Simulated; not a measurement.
Reactions of `[F][AlH][SeH]`.

Computed with an electronic-structure code on PBE0-D4/def2-TZVP structures; ΔE is electronic, products minus reactants. CBS: MP2 limit from def2 TZ/QZ plus the TZ coupled-cluster correction, frozen cores. This one scheme is used for every species, atoms too. DFT in def2-TZVPP. Open shells (•) are unrestricted, without spin–orbit coupling. Spin–orbit coupling would lower the free atoms: a little for Al, F; clearly for Se. Elements past krypton have def2 core potentials. For Se, Sn outer-core shells are correlated without core-valence functions, so the limit isn't a true one: a few kJ/mol of doubt a bond, and 10 to 20 or more in all where bonds break to atoms. Scalar relativity is left out up to krypton. Each species was taken in one conformer, which may not be the lowest. Close contacts that the SMILES don't draw, and that count in the energies: Al···F 1.96 Å in `[F][AlH][SiH2][SiH2][AlH2]`.

| reaction | PBE-D4 (kJ/mol) | B2PLYP (kJ/mol) | MP2/CBS(def2) (kJ/mol) | CCSD(T)/CBS(def2) (kJ/mol) |
| --- | --- | --- | --- | --- |
| `[F][AlH][SeH]` → Al• + F• + 2 H• + Se• | 1527 | 1508 | 1584 | 1549 |
| `[F][AlH][SeH]` + `O=C[SiH2][SiH2][AlH2]` → `[F][AlH][SiH2][SiH2][AlH2]` + `O=C[SeH]` | 15 | 41 | 44 | 39 |
| `[F][AlH][SeH]` + `C[NH][SnH3]` → `[SeH][SnH3]` + `C[NH][AlH][F]` | -62 | -67 | -63 | -62 |
| `[F][AlH][SeH]` + `CC` → `C[CH2][AlH][SeH]` + H–F | 185 | 205 | 193 | 193 |
| `[F][AlH][SeH]` + `OCN[SiH3]` → `[SiH3][NH][AlH][SeH]` + `OCF` | 76 | 81 | 87 | 82 |
| `[F][AlH][SeH]` + CH₃OH → `C[O][AlH][SeH]` + H–F | 48 | 52 | 46 | 48 |
| `[F][AlH][SeH]` + `C=CS[SiH3]` → `[AlH2][SeH]` + `C=C(F)S[SiH3]` | 238 | 259 | 276 | 264 |
| `[F][AlH][SeH]` + H₂S → `[F][AlH][SH]` + H₂Se | 6 | 6 | 9 | 8 |
| `[F][AlH][SeH]` + `C=C(Cl)[SeH]` → `C=[C](Cl)[AlH][F]` + `[SeH][SeH]` | 60 | 60 | 76 | 67 |

Largest T1 diagnostic: 0.018, for Al•.

Wall times of runs on species here (2 to 12 atoms): PBE-D4/def2-TZVPP single point (24 runs), 0.2 to 4 s each on 2 to 4 threads; PBE0-D4/def2-TZVPP single point (24 runs), 0.15 to 4.9 s each on 2 to 4 threads; PBE0-D4/def2-TZVP vibrational analysis (20 runs), 1.2 s to 3.9 min each on 2 to 4 threads; CCSD(T)/def2-TZVPP single point (24 runs), 0.25 s to 6.4 min each on 2 to 4 threads, plus one NVIDIA H100 GPU for one of the runs. They ran on various AMD EPYC, Arm Neoverse and Intel Xeon processors (where recorded). Some hosts and some GPUs were shared, and the program was a development build.
